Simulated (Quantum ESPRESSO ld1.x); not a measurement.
Problem. The aim is the uranium ion U+ in [Rn] 5f3 7s2. This ld1.x (Quantum ESPRESSO 7.5) run was made with `OMP_NUM_THREADS=1 ld1.x < ld1.in > ld1.out`. Can the result be used? Name any fault.

```
 &input
    zed=92.0,
    iswitch=1,
    rel=1,
    dft='PBESOL',
    config='[Rn] 5f3 7s2',
    tr2=1e-22,
    prefix='ld1',
    max_out_wfc=37,
    file_charge='ld1.rho',
 /
```

Output (excerpt):

```
     Program LD1 v.7.5 starts

     Message from routine scf:
     warning: convergence not achieved
     --------------------------- All-electron run ----------------------------

     scalar relativistic calculation

     atomic number is 92.00
     dft =PBESOL   lsd =0 sic =0 latt =0  beta=0.20 tr2=1.0E-22
     Exchange-correlation= PBESOL
                           (   1   4  10   8   0   0   0)
     mesh =2141 r(mesh) =  99.30654 a.u. xmin = -8.00 dx = 0.00800
     1 Ry =  13.60569312 eV, c = 137.03599908

     n l     nl                  e(Ry)          e(Ha)          e(eV)
     1 0     1S 1( 2.00)     -8531.7864     -4265.8932   -116080.8669
     2 0     2S 1( 2.00)     -1595.6876      -797.8438    -21710.4356
     2 1     2P 1( 6.00)     -1324.9856      -662.4928    -18027.3469
     3 0     3S 1( 2.00)      -403.2742      -201.6371     -5486.8254
     3 1     3P 1( 6.00)      -328.1751      -164.0876     -4465.0503
     4 0     4S 1( 2.00)      -103.1449       -51.5725     -1403.3585
     4 1     4P 1( 6.00)       -78.6267       -39.3133     -1069.7705
     3 2     3D 1(10.00)      -263.2370      -131.6185     -3581.5222
     5 0     5S 1( 2.00)       -23.3469       -11.6734      -317.6507
     5 1     5P 1( 6.00)       -15.7675        -7.8838      -214.5281
     4 2     4D 1(10.00)       -54.0265       -27.0132      -735.0680
     6 0     6S 1( 2.00)        -4.0700        -2.0350       -55.3747
     5 2     5D 1(10.00)        -7.8167        -3.9083      -106.3514
     4 3     4F 1(14.00)       -27.9440       -13.9720      -380.1978
     6 1     6P 1( 6.00)        -2.2481        -1.1241       -30.5872
     5 3     5F 1( 3.00)        -0.7872        -0.3936       -10.7107
     7 0     7S 1( 2.00)        -0.7325        -0.3662        -9.9659

     final scf error:  3.4E-18 reached in 201 iterations

     Etot =  -55944.061208 Ry,  -27972.030604 Ha, -761157.728851 eV

     Ekin =   65879.369134 Ry,   32939.684567 Ha,  896334.479569 eV
     Encl = -141665.839166 Ry,  -70832.919583 Ha,-1927461.933710 eV
     Eh   =   20772.093226 Ry,   10386.046613 Ha,  282618.725960 eV
     Exc  =    -929.684402 Ry,    -464.842201 Ha,  -12649.000671 eV
```

Solution. Yes, it can be used (usable despite the warning). The line at issue: tr2=1e-22. The threshold lies below the rounding noise, so the cycle runs to its limit and warns, but the energy differs from the sound run by less than 1e-5 hartree. The sound input gives -27972.031 hartree.

Timing: of two timed runs behind this (1 unconverged or failed), the shorter lasted 0.78 s of wall time and the longer 1.4 s, on one thread (processor not recorded).
